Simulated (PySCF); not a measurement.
Computed properties of In(F)(Cl)2(SH2) (Cl₂FH₂InS), SMILES S.[F][In]([Cl])[Cl] (of its parts, which are bonded in the computed structure), neutral, multiplicity 1

In(F)(Cl)2(SH2) (Cl2FH2InS), SMILES S.[F][In]([Cl])[Cl] (of its parts, which are bonded in the computed structure), neutral, multiplicity 1. Geometry: B3LYP-D3(BJ)/def2-SVP. The structure was generated by enumeration; whether it is a known compound was not checked. The def2 effective core potentials stand for the cores of In; spin–orbit coupling is left out. One conformer was computed; it need not be the lowest. All values are computed for the isolated molecule unless a solvent is named; none is compared with measurement here.

**Structure.** All 15 harmonic modes at B3LYP-D3(BJ)/def2-SVP (PySCF) are real, so it is a minimum.

**Vibrations.** The strongest infrared lines (harmonic, unscaled, degenerate partners summed) lie at 141 cm⁻¹ (61 km/mol, F 58 %, In 22 %, Cl 12 %), 386 cm⁻¹ (61 km/mol, Cl 68 %, In 29 %), 454 cm⁻¹ (51 km/mol, H 90 %). The softest mode is at 54 cm⁻¹ and the zero-point energy is 13.7 kcal/mol.

**Electronic structure.** ωB97X/def2-TZVP (PySCF) places the frontier levels at -11.52 and -0.47 eV, a gap of 11.05 eV, and gives a dipole moment of 3.85 D and a mean polarisability of 77.8 bohr³. PBE/def2-TZVP (PySCF) at the same geometry gives -7.62 and -3.34 eV, so its gap is 6.77 eV narrower. An orbital gap is neither the optical nor the fundamental gap.

**Excitations.** TDA-M06-2X/def2-SVPD (PySCF) has S1 at 5.73 eV (216 nm, f = 0.022, weak); the most intense of the 10 singlets computed lies at 7.10 eV (f = 0.23). T1 (TDA) is at 5.35 eV, 0.38 eV under S1. TDA-PBE/def2-SVPD (PySCF) puts S1 at 4.39 eV. No vertical singlet excitation falls in the visible range (under 3.1 eV).
